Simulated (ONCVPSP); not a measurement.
**revPBE ONCV dataset for Ru (Z = 44), scalar-relativistic all-electron reference.**

```
Element                 : ruthenium
Generator               : ONCVPSP 4.0.1
Type                    : optimised norm-conserving Vanderbilt (ONCV)
Functional              : revPBE
Relativity              : scalar-relativistic
Frozen core             : [Ar] 3d10
Valence charge          : 16
Reference configuration : 4s2 4p6 4d7 5s1
Partial waves           : 4s+5s: rc 1.55 bohr, ncon 4, nbas 9, qcut 9.4 1/bohr, 2 projectors; 4p: rc 1.40 bohr, ncon 4, nbas 8, qcut 12.2 1/bohr, 2 projectors, debl 2.8 Ha; 4d: rc 1.50 bohr, ncon 3, nbas 8, qcut 7.1 1/bohr, 2 projectors, debl 0.4 Ha
Local potential         : polynomial inside 1.05 bohr (lpopt 5, dvloc0 -1 Ha)
Core correction         : Teter function, parameters optimised by the program
```

All-electron outer shells of the reference configuration (revPBE, scalar-relativistic, ld1.x):

```csv
shell,level (eV),outermost node (bohr),outermost maximum (bohr)
3d,-273.02,–,0.30
4s,-76.31,0.48,0.92
4p,-46.36,0.49,0.98
4d,-5.14,0.48,1.21
5s,-4.14,1.24,2.73
```

(1) Estimate the cutoffs (Ha) at which the residual kinetic energy of the hardest occupied pseudo-wave falls to 1 and 0.1 mHa per electron.

(2) What does a ghost test show?

(3) Which valence shell sets the plane-wave cutoff?

(4) Tests: 4s2 4p6 4d7 5s0; 4s2 4p6 4d6 5s0; 4s2 4p6 4d5 5s0; 4s2 4p6 4d6 5s1 5p1. Which has the largest error in its energy relative to the reference configuration, and how large is it?

## Answers

(1) 40 Ha and 48 Ha.

(2) No bound ghost flagged; GHOST(+) flagged for s at 183.9 eV.

(3) 4p: 40 Ha for 1 mHa per electron, against 28 Ha for 4s.

(4) 4s2 4p6 4d5 5s0, with -6.9 meV (all-electron minus pseudo) on +55.81 eV.

Timing: the ONCVPSP run behind this took 13 s of wall time on one thread (processor not recorded).
